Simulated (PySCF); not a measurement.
**NMR parameters from quadrupole coupling constants**

Species: C6H7O2PS.
Z-matrix (Å and degrees, GFN2-xTB geometry), rows numbered from 1:
```
C 
O   1  1.4169
C   2  1.3495  1  116.15
O   3  1.2064  2  124.08  1    -0.05
C   3  1.4514  2  109.18  1   179.95
P   5  1.7214  3  121.68  2    -0.07
C   6  1.7806  5   92.46  3   179.98
C   7  1.4975  6  121.38  5  -179.96
C   7  1.3582  6  116.30  5     0.02
S   9  1.7129  7  118.65  6    -0.02
H   1  1.0922  2  110.36  3   -60.23
H   1  1.0867  2  106.15  3   179.89
H   1  1.0922  2  110.37  3    60.00
H   8  1.0888  7  110.35  6    59.08
H   8  1.0889  7  110.35  6   -59.78
H   8  1.0874  7  110.81  6   179.65
H   9  1.0764  7  124.68  6  -179.99
```

Computed at PBE0/pcSseg-1 (PySCF, non-relativistic):

```
atom                 environment  nucleus  spin I    Q (b)  CQ = χzz (MHz)      η
  O2  ester single-bonded oxygen      17O     5/2  -0.0256         -10.536  0.489
  O4       ester carbonyl oxygen      17O     5/2  -0.0256           9.371  0.090
 S10       thiophene-type sulfur      33S     3/2  -0.0678         -28.049  0.498
```

Question: Work back to Vxx, Vyy and Vzz; CQ/MHz = 234.96 (Q/b)(Vzz/au).

Answer: The tensor is traceless, so η fixes the two smaller values:

```
atom  Vxx (au)  Vyy (au)  Vzz (au)  Vzz (10²¹ V/m²)
  O2    -0.447    -1.304     1.752            17.02
  O4     0.709     0.849    -1.558           -15.14
 S10    -0.442    -1.319     1.761            17.11
```

Question: At 14.1 T, set νQ = 3|CQ|/[2I(2I − 1)] beside the Larmor frequency (|g| × 7.62259 MHz/T × B; g(17O) = −0.75752, g(33S) = 0.42921), and give PQ = |CQ|√(1 + η²/3).

Answer: 
```
atom  PQ (MHz)  νQ (MHz)  ν0 (MHz)  νQ/ν0
  O2     10.95     1.580     81.42  0.019
  O4     9.384     1.406     81.42  0.017
 S10     29.19     14.02     46.13  0.304
```

For O2: PQ = 10.54 × 1.0391, νQ = 10.54 × 0.1500, ν0 = 5.7742 MHz/T × 14.1 T.

For S10 νQ isn't small against ν0, so the high-field expansions of solid-state NMR fail there at this field.

Question: Second-order quadrupolar shift of the central transition's centre of gravity (half-integer spins, νQ < ν0/10) at 14.1, 18.8 and 23.5 T.

Answer: From −(3/40)(PQ/ν0)²[I(I + 1) − 3/4]/[I(2I − 1)]², which goes as 1/B² (ppm):

```tsv
site	14.1 T	18.8 T	23.5 T
17O at O2	-108	-61	-39.1
17O at O4	-79.7	-44.8	-28.7
```

Question: In the extreme-narrowing limit, with isotropic tumbling and one correlation time, the quadrupolar linewidth goes as PQ². What relative widths follow for the 17O sites?

Answer: O2 1, O4 0.73, with O2 as 1.

Question: Take a correlation time of 1 ps, isotropic tumbling and extreme narrowing. What quadrupolar relaxation rates and linewidths follow?

Answer: Rate = (3π²/10) PQ² τc (2I + 3)/[I²(2I − 1)], the same for T1 and T2; width = rate/π.

```csv
site,spin factor (2I + 3)/[I²(2I − 1)],1/T1 (s⁻¹),T1 (ms),linewidth (Hz)
17O at O2,0.320,114,8.81,36.2
17O at O4,0.320,83.4,12,26.6
33S at S10,1.333,3360,0.297,1070
```

Solvent, lattice and vibrations would change these gradients. Geometry: GFN2-xTB, one conformer, isolated molecule. GFN2-xTB bond lengths can be off by several hundredths of an ångström, more for odd bonds, and the gradients follow them. The basis is small and wasn't made for field gradients, so the couplings can be 20 % off.

These values come from a run that also computed NMR shieldings. The run took 56 s of wall time (with the writing of density and orbital grids) on Arm Neoverse V1, one thread, no GPU, on a shared host, and the process peaked at 0.97 GiB of memory.
